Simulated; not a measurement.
Sr, configuration [Kr] 5s2.

Calculated with a radial shooting solver on a logarithmic mesh with Libxc functionals: Dirac Kohn-Sham, PBE, spin-unpolarised, spherical densities, finite nucleus; Fermi nuclear charge, rms radius 4.224 fm.

Energy parts (Ry):
part                        energy
total                  -6359.53186
kinetic                 6550.76037
electron-nucleus      -15346.33719
Hartree                 2646.19396
exchange-correlation    -210.14900

Orbitals (lengths in bohr, moments of r in powers of bohr; r(90%) holds 90 % of the orbital's charge):
orbital  occ.  eigenvalue (Ry)       <r^4>   <1/r>      <r>  r(90%)
1s1/2       2        -1170.878  0.00001103   39.00  0.03916  0.0701
2s1/2       2        -158.5193    0.002120   8.780   0.1722   0.267
2p1/2       2        -144.2601    0.001435   8.751   0.1475   0.241
2p3/2       4        -139.2322    0.001574   8.411   0.1517   0.247
3s1/2       2        -24.51956      0.1213   2.934   0.4919   0.730
3p1/2       2        -19.34133      0.1325   2.825   0.4913   0.747
3p3/2       4        -18.57055      0.1438   2.743   0.5018   0.762
3d3/2       4         -9.48407      0.1843   2.520   0.4962   0.805
3d5/2       6         -9.34957      0.1896   2.499   0.4998   0.810
4s1/2       2         -3.00485       6.800  0.9922    1.357    1.99
4p1/2       2         -1.73482       12.54  0.8627    1.545    2.32
4p3/2       4         -1.64956       13.72  0.8414    1.579    2.37
5s1/2       2         -0.25914       731.8  0.2926    4.333    6.43
5p1/2       0         -0.09751        2622  0.2152    5.845    8.85
4d3/2       0         -0.09630       641.7  0.4050    3.505    6.08
5p3/2       0         -0.09294        2830  0.2109    5.959    9.02
4d5/2       0         -0.09290       680.5  0.3992    3.557    6.17

The highest occupied level is 5s1/2 at -3.526 eV. For comparison, the ionisation energy in NIST's Atomic Spectra Database is 5.695 eV (measured). In exact Kohn-Sham theory the highest level is minus the ionisation energy, but local and semilocal functionals leave it too shallow, through self-interaction and a potential that decays too fast; potentials with the right tail come closer.

Run on one thread of a shared host, so times are rough (Arm Neoverse N1): 0.16 s of CPU time, 0.16 s wall, 14 iterations on 2437 mesh points.
